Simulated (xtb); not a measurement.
xtb input (GFN1-xTB):

```bash
xtb mol.xyz --gfn 1 --sp --chrg 0 --uhf 0
```
mol.xyz:
```
17

C     -2.34373969     1.27802714    -0.22480489
C     -1.69128247    -0.05558372    -0.59912531
Ge     0.06160087    -0.29455830     0.21879822
F      0.65769326    -1.87594510    -0.24236367
F     -0.17704947    -0.42236050     1.94954756
C      1.49646626     0.98714093    -0.09283640
C      1.83643576     1.14775991    -1.57707236
H     -3.32794345     1.37281622    -0.68706613
H     -1.74441683     2.12841997    -0.55728587
H     -2.47499009     1.36698016     0.85456931
H     -2.30159942    -0.90096040    -0.27733152
H     -1.56413512    -0.14665458    -1.67987134
H      1.18971437     1.93703105     0.34997777
H      2.35760163     0.63317332     0.47624406
H      0.98229567     1.51583253    -2.14966884
H      2.14735383     0.19968582    -2.01829050
H      2.65181851     1.86022620    -1.71444129
```

Output:

```
           -------------------------------------------------
          |                Calculation Setup                |
           -------------------------------------------------

           -------------------------------------------------
          |                 G F N 1 - x T B                 |
           -------------------------------------------------

        Reference                      10.1021/acs.jctc.7b00118
      * Hamiltonian:
        H0-scaling (s, p, d)           1.850000    2.250000    2.000000
        zeta-weighting                 0.000000
      * Dispersion:
        s8                             2.400000
        a1                             0.630000
        a2                             5.000000
        s9                             0.000000
      * Repulsion:
        kExp                           1.500000
        rExp                           1.000000
      * Coulomb:
        alpha                          2.000000
        third order                    atomic
        anisotropic                    false
      * Halogen bond correction:
        rad-scale                      1.300000
        damping                        0.440000

          ...................................................
          :                      SETUP                      :
          :.................................................:
          :  # basis functions                  54          :
          :  # atomic orbitals                  53          :
          :  # shells                           35          :
          :  # electrons                        44          :
          :  # halogen bonds                     0          :
          :  max. iterations                   250          :
          :  Hamiltonian                  GFN1-xTB          :
          :  restarted?                      false          :
          :  GBSA solvation                  false          :
          :  PC potential                    false          :
          :  electronic temp.          300.0000000     K    :
          :  accuracy                    1.0000000          :
          :  -> integral cutoff          0.2500000E+02      :
          :  -> integral neglect         0.1000000E-07      :
          :  -> SCF convergence          0.1000000E-05 Eh   :
          :  -> wf. convergence          0.2000000E-04 e    :
          :  Broyden damping             0.4000000          :
          :  net charge                          0          :
          :  unpaired electrons                  0          :
          ...................................................

 iter      E             dE          RMSdq      gap      omega  full diag
   1    -26.0137161 -0.260137E+02  0.726E+00    6.48       0.0  T
   2    -26.0113382  0.237790E-02  0.441E+00    6.31       1.0  T
   3    -25.4150183  0.596320E+00  0.289E+00    7.26       1.0  T
   4    -26.0455398 -0.630522E+00  0.264E-01    6.56       1.0  T
   5    -26.0458622 -0.322419E-03  0.102E-01    6.56       1.0  T
   6    -26.0459727 -0.110424E-03  0.245E-02    6.55       1.0  T
   7    -26.0459685  0.418338E-05  0.113E-02    6.55       2.1  T
   8    -26.0459722 -0.373375E-05  0.547E-03    6.55       4.4  T
   9    -26.0459731 -0.839704E-06  0.148E-03    6.55      16.4  T
  10    -26.0459731 -0.527230E-07  0.971E-04    6.55      25.0  T
  11    -26.0459731 -0.375361E-07  0.234E-05    6.55    1038.4  T
  12    -26.0459731 -0.219842E-10  0.981E-06    6.55    2473.1  T

   *** convergence criteria satisfied after 12 iterations ***

         #    Occupation            Energy/Eh            Energy/eV
      -------------------------------------------------------------
         1        2.0000           -0.7945787             -21.6216
       ...           ...                  ...                  ...
        16        2.0000           -0.5063497             -13.7785
        17        2.0000           -0.5009621             -13.6319
        18        2.0000           -0.4965284             -13.5112
        19        2.0000           -0.4960920             -13.4993
        20        2.0000           -0.4935927             -13.4313
        21        2.0000           -0.4728050             -12.8657
        22        2.0000           -0.4361355             -11.8679 (HOMO)
        23                         -0.1954357              -5.3181 (LUMO)
        24                         -0.1826258              -4.9695
        25                         -0.1773854              -4.8269
        26                         -0.1624253              -4.4198
        27                         -0.1427194              -3.8836
       ...                                ...                  ...
        53                          0.5041766              13.7193
      -------------------------------------------------------------
                  HL-Gap            0.2406998 Eh            6.5498 eV
             Fermi-level           -0.3157856 Eh           -8.5930 eV

 SCC (total)                   0 d,  0 h,  0 min,  0.019 sec
 SCC setup                      ...        0 min,  0.000 sec (  0.528%)
 Dispersion                     ...        0 min,  0.000 sec (  0.269%)
 classical contributions        ...        0 min,  0.000 sec (  0.111%)
 integral evaluation            ...        0 min,  0.003 sec ( 17.679%)
 iterations                     ...        0 min,  0.008 sec ( 40.725%)
 molecular gradient             ...        0 min,  0.008 sec ( 39.718%)
 printout                       ...        0 min,  0.000 sec (  0.907%)

         :::::::::::::::::::::::::::::::::::::::::::::::::::::
         ::                     SUMMARY                     ::
         :::::::::::::::::::::::::::::::::::::::::::::::::::::
         :: total energy             -25.840601298085 Eh    ::
         :: gradient norm              0.011759547062 Eh/a0 ::
         :: HOMO-LUMO gap              6.549774007793 eV    ::
         ::.................................................::
         :: SCC energy               -26.045973148824 Eh    ::
         :: -> electrostatic           0.062582046649 Eh    ::
         :: repulsion energy           0.211569493186 Eh    ::
         :: dispersion energy         -0.006197642446 Eh    ::
         :: halogen bond corr.         0.000000000000 Eh    ::
         :: add. restraining           0.000000000000 Eh    ::
         :: total charge              -0.000000000000 e     ::
         :::::::::::::::::::::::::::::::::::::::::::::::::::::

           -------------------------------------------------
          |                Property Printout                |
           -------------------------------------------------

    * Orbital Energies and Occupations

         #    Occupation            Energy/Eh            Energy/eV
      -------------------------------------------------------------
         1        2.0000           -0.7945787             -21.6216
       ...           ...                  ...                  ...
        10        2.0000           -0.5426307             -14.7657
        11        2.0000           -0.5397653             -14.6878
        12        2.0000           -0.5214216             -14.1886
        13        2.0000           -0.5159089             -14.0386
        14        2.0000           -0.5132825             -13.9671
        15        2.0000           -0.5113900             -13.9156
        16        2.0000           -0.5063497             -13.7785
        17        2.0000           -0.5009621             -13.6319
        18        2.0000           -0.4965284             -13.5112
        19        2.0000           -0.4960920             -13.4993
        20        2.0000           -0.4935927             -13.4313
        21        2.0000           -0.4728050             -12.8657
        22        2.0000           -0.4361355             -11.8679 (HOMO)
        23                         -0.1954357              -5.3181 (LUMO)
        24                         -0.1826258              -4.9695
        25                         -0.1773854              -4.8269
        26                         -0.1624253              -4.4198
        27                         -0.1427194              -3.8836
        28                         -0.1358185              -3.6958
        29                         -0.1256440              -3.4189
        30                         -0.1153422              -3.1386
        31                         -0.0757598              -2.0615
        32                         -0.0680087              -1.8506
        33                         -0.0639220              -1.7394
       ...                                ...                  ...
        53                          0.5041766              13.7193
      -------------------------------------------------------------
                  HL-Gap            0.2406998 Eh            6.5498 eV
             Fermi-level           -0.3157856 Eh           -8.5930 eV

  Mulliken/CM5 charges         n(s)   n(p)   n(d)
     1C    -0.07400 -0.22223   1.011  3.063  0.000
     2C    -0.09542 -0.18879   1.051  3.044  0.000
     3Ge    0.59232  0.55718   1.371  1.516  0.521
     4F    -0.33096 -0.34109   1.832  5.499  0.000
     5F    -0.33096 -0.34109   1.832  5.499  0.000
     6C    -0.09542 -0.18879   1.051  3.044  0.000
     7C    -0.07400 -0.22223   1.011  3.063  0.000
     8H     0.03233  0.08340   0.968  0.000  0.000
     9H     0.02801  0.08011   0.972  0.000  0.000
    10H     0.04357  0.09603   0.956  0.000  0.000
    11H     0.05801  0.11506   0.942  0.000  0.000
    12H     0.04230  0.09892   0.958  0.000  0.000
    13H     0.04230  0.09892   0.958  0.000  0.000
    14H     0.05801  0.11506   0.942  0.000  0.000
    15H     0.02801  0.08011   0.972  0.000  0.000
    16H     0.04357  0.09603   0.956  0.000  0.000
    17H     0.03233  0.08340   0.968  0.000  0.000

Wiberg/Mayer (AO) data.
largest (>0.10) Wiberg bond orders for each atom

 ---------------------------------------------------------------------------
     #   Z sym  total        # sym  WBO       # sym  WBO       # sym  WBO
 ---------------------------------------------------------------------------
     1   6 C    3.997 --     2 C    1.018     8 H    0.985     9 H    0.979
                            10 H    0.977
     2   6 C    3.992 --     1 C    1.018    12 H    0.953    11 H    0.949
                             3 Ge   0.886
     3  32 Ge   3.990 --     4 F    0.991     5 F    0.991     6 C    0.886
                             2 C    0.886
     4   9 F    1.141 --     3 Ge   0.991
     5   9 F    1.141 --     3 Ge   0.991
     6   6 C    3.992 --     7 C    1.018    13 H    0.953    14 H    0.949
                             3 Ge   0.886
     7   6 C    3.997 --     6 C    1.018    17 H    0.985    15 H    0.979
                            16 H    0.977
     8   1 H    1.007 --     1 C    0.985
     9   1 H    1.005 --     1 C    0.979
    10   1 H    1.003 --     1 C    0.977
    11   1 H    0.999 --     2 C    0.949
    12   1 H    1.003 --     2 C    0.953
    13   1 H    1.003 --     6 C    0.953
    14   1 H    0.999 --     6 C    0.949
    15   1 H    1.005 --     7 C    0.979
    16   1 H    1.003 --     7 C    0.977
    17   1 H    1.007 --     7 C    0.985
 ---------------------------------------------------------------------------

Topologies differ in total number of bonds
Writing topology from bond orders to xtbtopo.mol

 dipole moment from electron density (au)
     X       Y       Z
  -0.2906   1.3897  -1.0322  total (Debye):    4.462

           -------------------------------------------------
          | TOTAL ENERGY              -25.840601298085 Eh   |
          | GRADIENT NORM               0.011759547062 Eh/α |
          | HOMO-LUMO GAP               6.549774007793 eV   |
           -------------------------------------------------

------------------------------------------------------------------------
Note: The following floating-point exceptions are signalling: IEEE_DENORMAL
normal termination of xtb
------------------------------------------------------------------------
 total:
 SCF:
```
